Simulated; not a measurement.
Kinetic energies: the exact non-interacting value of the Kohn-Sham orbitals and orbital-free approximations, in hartree. Species: Rb [Kr] 5s1; Ge4+ [Ar] 3d10; Te+ [Kr] 4d10 5s2 5p3; Te+ [Kr] 4d10 5s2 5p3; Cm+ [Rn] 5f7 7s2. All-electron calculation, non-relativistic Kohn-Sham, exchange-only LDA, spin-polarised, spherical densities, point nucleus. Program: a radial shooting solver on a logarithmic mesh with Libxc functionals. Every spin shell is full or empty, so the densities are truly spherical. Functionals are evaluated on that one density, not self-consistently.

| functional | Rb | Ge4+ | Te+ | Te+ | Cm+ |
|---|---|---|---|---|---|
| exact | 2932.98 | 2067.30 | 6603.40 | 6603.40 | 28376.3 |
| Thomas-Fermi | 2762.3 | 1939.3 | 6257.6 | 6257.6 | 27145 |
| von Weizsacker | 1345.5 | 999.05 | 2706.9 | 2706.9 | 9442.6 |
| TF + vW/9 | 2911.8 | 2050.3 | 6558.4 | 6558.4 | 28194 |
| TF + vW/5 | 3031.4 | 2139.1 | 6799.0 | 6799.0 | 29034 |
| LC94 | 2934.1 | 2065.9 | 6607.4 | 6607.4 | 28388 |
| APBEK | 2936.3 | 2067.6 | 6610.8 | 6610.8 | 28393 |
| revAPBEK | 2942.5 | 2072.4 | 6622.3 | 6622.3 | 28428 |
| Perdew 92 | 2912.1 | 2050.5 | 6559.0 | 6559.0 | 28196 |
| Thakkar | 2918.6 | 2056.2 | 6564.3 | 6564.3 | 28144 |
| Pearson | 2902.2 | 2041.8 | 6543.1 | 6543.1 | 28156 |
| LKT | 3563.8 | 2539.3 | 7849.5 | 7849.5 | 32593 |
| PG1 | 3430.9 | 2441.1 | 7581.5 | 7581.5 | 31657 |
| DePristo-Kress | 2930.7 | 2063.9 | 6596.3 | 6596.3 | 28322 |
| Ernzerhof | 2921.6 | 2058.2 | 6576.2 | 6576.2 | 28248 |

Cost: 5 timed runs behind this took 0.15 to 0.36 s of wall time each (median 0.23 s), on one thread (processor not recorded).
